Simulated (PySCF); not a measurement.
Job file and geometry (Å, from GFN2-xTB) of a spin–spin coupling run on SMILES N(B)(CC)CBF, C3H10B2FN, B3LYP/pcJ-1 indirect spin-spin coupling, non-relativistic, gas phase (PySCF); density fitting, a coarse starting grid and PySCF grid level 2 are the driver's defaults:

```
$ OMP_NUM_THREADS=1 python probes_run.py task.json out

{"job": {"kind": "j", "xc": "B3LYP", "basis": "pcJ-1"}, "charge": 0, "multiplicity": 1}
B     -0.378752     1.440601     1.021750
N     -0.099803     0.454987     0.099664
C      1.105335     0.421522    -0.705185
C      2.115935    -0.614052    -0.208935
C     -0.963948    -0.707902    -0.061808
B     -2.508068    -0.377344     0.103819
F     -3.287470    -1.270951     0.672964
H      0.349276     2.350262     1.139241
H     -1.351548     1.333537     1.670729
H      0.843323     0.202457    -1.748720
H      1.562972     1.411456    -0.670905
H      3.021722    -0.563854    -0.808163
H      1.712553    -1.621358    -0.280089
H      2.371202    -0.413821     0.829113
H     -0.651194    -1.503171     0.627356
H     -0.822235    -1.115906    -1.073013
H     -3.026298     0.585567    -0.318803
```

**Question.** Write the output of this run.

**Answer.** 
```
coarse grid: 13784 points
cycle   1  E = -324.6125485988  dE =  4.866e-01  |g| = 5.864e-01  |ddm| = 3.119e+00
cycle   2  E = -324.5674978198  dE =  4.505e-02  |g| = 8.283e-01  |ddm| = 1.025e+00
cycle   3  E = -324.6799578150  dE = -1.125e-01  |g| = 1.107e-01  |ddm| = 6.041e-01
cycle   4  E = -324.6820349460  dE = -2.077e-03  |g| = 3.768e-02  |ddm| = 1.012e-01
cycle   5  E = -324.6823258846  dE = -2.909e-04  |g| = 7.748e-03  |ddm| = 2.849e-02
cycle   6  E = -324.6823386388  dE = -1.275e-05  |g| = 2.129e-03  |ddm| = 7.757e-03
cycle   7  E = -324.6823397264  dE = -1.088e-06  |g| = 5.590e-04  |ddm| = 2.297e-03
final grid: 132360 points
cycle   8  E = -324.7344990417  dE = -1.568e-04  |g| = 6.745e-03  |ddm| = 2.464e-02
cycle   9  E = -324.7344899361  dE =  9.106e-06  |g| = 8.992e-03  |ddm| = 1.181e-02
cycle  10  E = -324.7345090395  dE = -1.910e-05  |g| = 1.553e-03  |ddm| = 7.262e-03
cycle  11  E = -324.7345094483  dE = -4.088e-07  |g| = 6.925e-04  |ddm| = 1.237e-03
cycle  12  E = -324.7345095397  dE = -9.141e-08  |g| = 1.058e-04  |ddm| = 4.036e-04
cycle  13  E = -324.7345095424  dE = -2.695e-09  |g| = 2.152e-05  |ddm| = 1.109e-04
cycle  14  E = -324.7345095424  dE = -6.116e-11  |g| = 1.163e-05  |ddm| = 2.081e-05
converged SCF energy = -324.7345095424

Indirect spin-spin couplings (Hz)
  i      j    bonds     total        FC       PSO       DSO        SD
  0 B    1 N    1    -31.108   -34.043     3.743    -0.106    -0.701
  0 B    2 C    2      3.803     4.050    -0.166    -0.070    -0.011
  0 B    3 C    3      0.560     0.528     0.061    -0.063     0.034
  0 B    4 C    2      3.587     3.807    -0.141    -0.058    -0.021
  0 B    5 B    3      2.721     2.658     0.042     0.075    -0.054
  0 B    6 F    4     -0.171    -0.352     0.567    -0.166    -0.221
  0 B    7 H    1    136.835   136.860    -1.143     0.762     0.356
  0 B    8 H    1    128.432   128.481    -1.159     0.818     0.292
  0 B    9 H    3      3.438     3.540     0.530    -0.614    -0.018
  0 B   10 H    3      3.615     3.934    -0.351     0.081    -0.049
  0 B   14 H    3      1.167     1.354     0.132    -0.300    -0.018
  0 B   15 H    3      7.320     7.405     0.618    -0.690    -0.013
  0 B   16 H    4      0.894     0.901    -0.132     0.142    -0.018
  1 N    2 C    1     -9.545    -9.078     0.334    -0.108    -0.692
  1 N    3 C    2      0.208     0.035     0.128    -0.009     0.053
  1 N    4 C    1     -8.766    -7.871    -0.018    -0.108    -0.769
  1 N    5 B    2     -1.858    -1.962     0.103    -0.030     0.031
  1 N    6 F    3     -3.207    -4.118     0.708     0.074     0.128
  1 N    7 H    2     -2.002    -2.669     0.636     0.039    -0.007
  1 N    8 H    2     -2.722    -3.360     0.635     0.023    -0.021
  1 N    9 H    2      0.828     0.946    -0.110     0.018    -0.026
  1 N   10 H    2     -0.989    -0.990    -0.003     0.010    -0.006
  1 N   11 H    3     -5.664    -5.708    -0.098     0.162    -0.020
  1 N   12 H    3     -1.002    -1.014     0.002    -0.016     0.026
  1 N   13 H    3     -1.185    -1.208     0.023    -0.044     0.044
  1 N   14 H    2      0.936     1.082    -0.159     0.005     0.007
  1 N   15 H    2      1.517     1.856    -0.282     0.004    -0.061
  1 N   16 H    3      0.032    -0.025     0.053    -0.040     0.043
  2 C    3 C    1     35.137    35.357    -0.413     0.193         -
  2 C    4 C    2      0.957     1.274    -0.318     0.001         -
  2 C    5 B    3      3.343     3.293     0.080    -0.052     0.021
  2 C    6 F    4      2.199     1.822     0.403    -0.217     0.191
  2 C    7 H    3      7.115     7.187    -0.113     0.042         -
  2 C    8 H    3      8.625     8.678     0.348    -0.402         -
  2 C    9 H    1    140.339   138.997     0.383     0.959         -
  2 C   10 H    1    141.946   140.714     0.294     0.938         -
  2 C   11 H    2     -0.960    -0.987     0.161    -0.134         -
  2 C   12 H    2     -4.897    -4.863     0.095    -0.129         -
  2 C   13 H    2     -5.028    -5.003     0.095    -0.120         -
  2 C   14 H    3      0.101     0.177     0.062    -0.138         -
  2 C   15 H    3      5.508     5.483    -0.202     0.227         -
  2 C   16 H    4      0.174     0.183     0.134    -0.143         -
  3 C    4 C    3      0.492     0.492    -0.008     0.008         -
  3 C    5 B    4     -0.359    -0.357     0.044    -0.047     0.001
  3 C    7 H    4     -0.558    -0.530     0.073    -0.100         -
  3 C    8 H    4     -0.545    -0.538     0.227    -0.234         -
  3 C    9 H    2     -1.583    -1.555     0.143    -0.171         -
  3 C   10 H    2     -2.839    -2.760     0.099    -0.179         -
  3 C   11 H    1    130.992   129.156     1.227     0.608         -
  3 C   12 H    1    132.028   130.186     1.176     0.666         -
  3 C   13 H    1    135.293   133.549     1.091     0.653         -
  3 C   14 H    4     -0.453    -0.476    -0.135     0.158         -
  3 C   15 H    4      0.505     0.494    -0.047     0.058         -
  3 C   16 H    5      0.283     0.293     0.185    -0.194         -
  4 C    5 B    1     65.243    66.083    -1.646     0.298     0.508
  4 C    6 F    2     21.956    27.825    -6.412    -0.033     0.576
  4 C    7 H    3      8.467     8.526     0.345    -0.404         -
  4 C    8 H    3      6.079     6.128    -0.142     0.092         -
  4 C    9 H    3      3.682     3.642    -0.054     0.094         -
  4 C   10 H    3      7.305     7.362     0.434    -0.491         -
  4 C   14 H    1    136.952   135.342     0.634     0.976         -
  4 C   15 H    1    121.719   119.866     0.873     0.981         -
  4 C   16 H    2     16.179    16.361    -0.109    -0.073         -
  5 B    6 F    1   -178.809  -104.082   -73.157     0.425    -1.995
  5 B    8 H    4      0.533     0.401    -0.478     0.579     0.030
  5 B    9 H    4      0.296     0.321     0.029    -0.053    -0.001
  5 B   10 H    4      0.630     0.647     0.263    -0.281     0.001
  5 B   14 H    2     -6.806    -6.753    -0.049    -0.075     0.070
  5 B   15 H    2     -3.890    -4.163    -0.026     0.073     0.227
  5 B   16 H    1    166.104   166.017    -1.604     1.075     0.617
  6 F    7 H    5      0.235     0.289     0.829    -0.843    -0.040
  6 F    8 H    5      2.031     0.938     0.716     0.100     0.277
  6 F    9 H    5      0.366     0.669     0.378    -0.665    -0.016
  6 F   10 H    5      1.517     1.588     0.864    -0.968     0.033
  6 F   11 H    6      0.328     0.410     0.629    -0.723     0.013
  6 F   14 H    3      7.717     9.942    -2.251     0.100    -0.074
  6 F   15 H    3      5.631     5.295     0.412    -0.833     0.756
  6 F   16 H    2     64.323    72.669    -7.662    -1.434     0.750
  7 H    8 H    2      6.990     7.006     1.847    -1.862         -
  7 H    9 H    4     -0.370    -0.249     1.161    -1.282         -
  7 H   10 H    4     -0.226    -0.267    -1.635     1.675         -
  7 H   11 H    5     -0.162    -0.092     0.668    -0.737         -
  7 H   14 H    4     -2.020    -1.909     1.207    -1.318         -
  7 H   15 H    4      2.596     2.692     1.532    -1.628         -
  8 H    9 H    4      0.253     0.348     1.456    -1.550         -
  8 H   11 H    5      0.275     0.346     1.140    -1.210         -
  8 H   14 H    4     -1.249    -1.152     0.082    -0.179         -
  8 H   15 H    4      2.989     3.090     1.509    -1.611         -
  8 H   16 H    5      1.274     1.216    -0.916     0.974         -
  9 H   10 H    2    -13.087   -13.156     2.123    -2.054         -
  9 H   11 H    3      2.218     2.301     0.366    -0.449         -
  9 H   12 H    3      4.970     5.056     0.263    -0.348         -
  9 H   13 H    3     14.111    14.216     2.706    -2.810         -
  9 H   14 H    4     -0.677    -0.570     0.922    -1.029         -
  9 H   15 H    4     -0.469    -0.621    -2.217     2.370         -
 10 H   11 H    3      3.543     3.642     0.251    -0.350         -
 10 H   12 H    3     15.493    15.607     2.698    -2.812         -
 10 H   13 H    3      4.326     4.419     0.360    -0.453         -
 10 H   14 H    4     -0.562    -0.457     1.720    -1.825         -
 10 H   15 H    4      0.480     0.554     1.496    -1.570         -
 11 H   12 H    2    -13.955   -14.070     2.765    -2.651         -
 11 H   13 H    2    -13.810   -13.894     2.801    -2.718         -
 12 H   13 H    2    -12.572   -12.681     2.645    -2.536         -
 12 H   14 H    5      0.356     0.253    -1.919     2.023         -
 14 H   15 H    2    -19.406   -19.592     1.781    -1.596         -
 14 H   16 H    3      3.592     3.690     1.934    -2.033         -
 15 H   16 H    3     -1.209    -1.186     0.668    -0.691         -
```

Size and cost of the density-fitted run: 289 basis functions, 2.8 min wall time on 1 thread of an Arm Neoverse N1, shared host; peak memory 1.2 GiB.
